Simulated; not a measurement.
Gas-phase electronic energies from the program, PBE0-D4/def2-TZVP geometries. CBS: MP2 limit from def2 TZ/QZ plus the TZ coupled-cluster correction, frozen cores. This one scheme is used for every species. DFT in def2-TZVPP. B3LYP here is the variant with VWN-RPA as its local correlation; programs differ in this. Each species was taken in one conformer, which may not be the lowest.

`C[Si](F)(Cl)[O][AlH2]` + `C#N` → `C[Si](F)(Cl)C#N` + `[OH][AlH2]`  (formal exchange of groups at the Si–O bond)

```tsv
level	ΔE (kJ/mol)
PBE0-D4	102.2
ωB97X-V	107.6
ωB97M-V	107.6
PBE	91.5
PBE0	99.9
B3LYP	105.0
CCSD/def2-TZVPP	111.8
HF/CBS(def2)	127.0
```

Problem. What does CCSD(T)/CBS give? (An estimate is asked.)

Solution. The program gave: +109.5 kJ/mol. The listed levels differ from it by -7.3, -1.9, -1.9, -18.0, -9.6, -4.5, 2.3, 17.5 kJ/mol.

Largest T1 diagnostic among the species: 0.014.

In def2-TZVPP, CCSD(T) changes the Hartree–Fock value by −16.5 kJ/mol (the triples alone add −3.2 kJ/mol) and MP2 changes it by −19.1 kJ/mol. The D4 term adds +3.9 kJ/mol with B3LYP and +2.2 kJ/mol with PBE0; it sums over pairs of atoms, weighted by their polarisabilities, and B3LYP, whose exchange is more repulsive, gets the larger term. From PBE to PBE0 (25 % exact exchange), in def2-TZVPP and without D4, ΔE moves by +8.5 kJ/mol.

CCSD(T)/CBS has its own doubt, a few kJ/mol and more with outer-core shells, so smaller differences from it don't rank the levels.

Wall times of runs on species here (3 to 9 atoms): B97M-V/def2-TZVPP single point (3 runs), 0.85 to 12 s each on 2 threads; PBE0-D4/def2-TZVP vibrational analysis (3 runs), 3.6 s to 1.8 min each on 2 threads, plus one NVIDIA H100 GPU for one of the runs. The processor was AMD EPYC 7R13 (where recorded). Some hosts and some GPUs were shared with other jobs. The program was a development build.
